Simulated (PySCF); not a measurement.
Compound: C4H12BP.
InChI=1S/C4H12BP/c1-4(2,3)5-6/h5H,6H2,1-3H3

Torsions of this conformer, `[CH3:1][C:2]([CH3:3])([CH3:4])[BH:5][PH2:6]`: C1–C2–B5–P6 18°, H–P6–B5–C2 -48°, H–P6–B5–C2 -151°.

The closed-shell ground state was solved at several levels (PySCF, density fitting, gas phase, non-relativistic). The structure is a single PBE0-D3(BJ)/def2-SVP conformer in the gas phase; no vibrational or solvent corrections.

| level | basis functions | total energy (Eh) | HOMO (eV) | LUMO (eV) | gap (eV) | dipole (D) |
| --- | --- | --- | --- | --- | --- | --- |
| PBE0/pcSseg-1 | 169 | -525.4357 | -7.23 | -1.30 | 5.93 | 0.94 |
| KT2/pcSseg-1 | 169 | -531.9147 | -6.21 | -2.25 | 3.96 | 0.83 |

(1) Estimate the row for CAM-B3LYP/def2-SVPD, a basis of 220 functions; the other rows only guide the guess.

(2) Over all these levels, which gives the widest orbital gap and which the narrowest?

(3) How far do the dipole and the HOMO energy spread over the levels?

Results:

(1) Total energy -525.4965 Eh, HOMO -8.49 eV, LUMO -0.21 eV, gap 8.28 eV, dipole 0.77 D.

(2) CAM-B3LYP/def2-SVPD (range-separated hybrid) has the widest, 8.28 eV, and KT2/pcSseg-1 (GGA) the narrowest, 3.96 eV. Functional and basis both differ between the two, so the spread mixes both effects.

(3) The dipole runs from 0.77 to 0.94 D (mean 0.84 D) and the HOMO from -8.49 to -6.21 eV.

Wall time of the runs with 18 atoms in the input: PBE0/pcSseg-1 NMR shielding, 40 s; KT2/pcSseg-1 NMR shielding, 52 s; TDDFT CAM-B3LYP/def2-SVPD, 4 min. They ran on one thread of Arm Neoverse N1. Each time covers all that its run computed. The hosts were shared with other jobs.
